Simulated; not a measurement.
Am+, configuration [Rn] 5f7 6d1 (not the ground configuration).

Calculated with a radial shooting solver on a logarithmic mesh with Libxc functionals: scalar-relativistic Kohn-Sham, r2SCAN, spin-polarised, spherical densities, finite nucleus; open shells are filled with parallel spins first (spin-orbit coupling, left out, can overturn this in heavy ions); meta-GGA in the generalised Kohn-Sham scheme; Fermi nuclear charge, rms radius 5.9048 fm.

Energy parts (hartree):
part                       energy
total                 -30369.6787
kinetic                36163.9984
electron-nucleus      -77275.8890
Hartree                11243.0388
exchange-correlation    -500.8268

Orbitals (lengths in bohr, moments of r in powers of bohr; <r^-3> diverges for s and p1/2):
orbital  occ.  eigenvalue (hartree)  <r^-3>      <r>
1s down     1             -4613.595       -  0.01301
1s up       1             -4613.595       -  0.01301
2s up       1             -874.8750       -  0.05458
2s down     1             -874.8749       -  0.05458
2p up       3             -718.8059   54530  0.05131
2p down     3             -718.8055   54530  0.05131
3s up       1             -223.8523       -   0.1408
3s down     1             -223.8144       -   0.1408
3p up       3             -180.7143   13420   0.1458
3p down     3             -180.6745   13430   0.1458
3d up       5             -144.9273    1443   0.1329
3d down     5             -144.8970    1444   0.1329
4s up       1             -58.51170       -   0.3039
4s down     1             -58.49363       -   0.3040
4p up       3             -44.38700    3592   0.3284
4p down     3             -44.37549    3589   0.3285
4d up       5             -30.71142   354.9   0.3403
4d down     5             -30.69702   354.5   0.3404
4f up       7             -16.48249   80.22   0.3340
4f down     7             -16.45107   80.17   0.3339
5s up       1             -13.33117       -   0.6296
5s down     1             -13.22201       -   0.6269
5p up       3              -8.93548   862.2   0.7093
5p down     3              -8.78139   877.3   0.7057
5d up       5              -4.40667   70.67   0.8267
5d down     5              -4.21394   72.08   0.8229
6s up       1              -2.14576       -    1.389
6s down     1              -1.97398       -    1.413
6p up       3              -1.09762   134.6    1.734
6p down     3              -0.97021   124.3    1.773
5f up       7              -0.33136   7.326    1.327
6d up       1              -0.23271   4.107    3.057
5f down     0              -0.13828   6.910    1.430

The highest occupied level is 6d up at -6.332 eV. Spin moment in Bohr magnetons: 8.

The calculation behind this took 0.52 s of wall time on one thread (processor not recorded).
